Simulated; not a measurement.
Reactions of C2H8AlClSi (`C[SiH2][AlH][CH2]Cl`).

Isolated molecules relaxed with PBE0-D4/def2-TZVP; ΔE leaves out vibrations. CBS: MP2 limit from def2 TZ/QZ plus the TZ coupled-cluster correction, frozen cores. This one scheme is used for every species. Functionals use def2-TZVPP. For Br outer-core shells are correlated without core-valence functions, which leaves a few kJ/mol of doubt a bond. Scalar relativity is left out up to krypton. Each species was taken in one conformer, which may not be the lowest. Close contacts that the SMILES don't draw, and that count in the energies: Cl···Al 2.46 Å in `C[SiH2][AlH][CH2]Cl`.

```
                                                                           reaction  r2SCAN-D4 (kcal/mol)  CCSD/CBS(def2) (kcal/mol)
                `C[SiH2][AlH][CH2]Cl` + `CC(C)C` → `[CH3][AlH][SiH2]C` + `CC(C)CCl`                   1.6                        0.2
                    `C[SiH2][AlH][CH2]Cl` + `[AlH3]` → `C[SiH2][AlH][AlH2]` + `CCl`                   2.1                        0.6
          `C[SiH2][AlH][CH2]Cl` + `O[SiH2]F` → `C[SiH2][SiH](O)F` + `[AlH2][CH2]Cl`                   9.3                        7.6
`C[SiH2][AlH][CH2]Cl` + `[CH3][AlH][OH]` → `[CH3][AlH][O][SiH2]C` + `[AlH2][CH2]Cl`                 -19.4                      -23.5
                     `C[SiH2][AlH][CH2]Cl` + `CBr` → `C[SiH2]CBr` + `[AlH2][CH2]Cl`                   8.4                        4.8
   `C[SiH2][AlH][CH2]Cl` + `BN[SiH](C)C` → `BN([SiH2]C)[SiH](C)C` + `[AlH2][CH2]Cl`                  -3.2                       -7.2
```

Q: Give the CCSD(T)/CBS values in the same order. (Estimate.)

A: Computed: 0.7, 1.5, 8.4, -21.8, 5.6, -6.6 kcal/mol.

Largest T1 diagnostic: 0.012, for `C[SiH2][AlH][AlH2]`.

Wall times of runs on species here (4 to 21 atoms): PBE0-D4/def2-TZVPP single point (16 runs), 0.35 to 9 s each on 2 to 4 threads, plus one NVIDIA H100 GPU for one of the runs; PBE0-D4/def2-TZVP vibrational analysis (14 runs), 6 s to 5 min each on 2 to 4 threads. They ran on various AMD EPYC, Arm Neoverse and Intel Xeon processors (where recorded). Some hosts and some GPUs were shared, and the program was a development build.
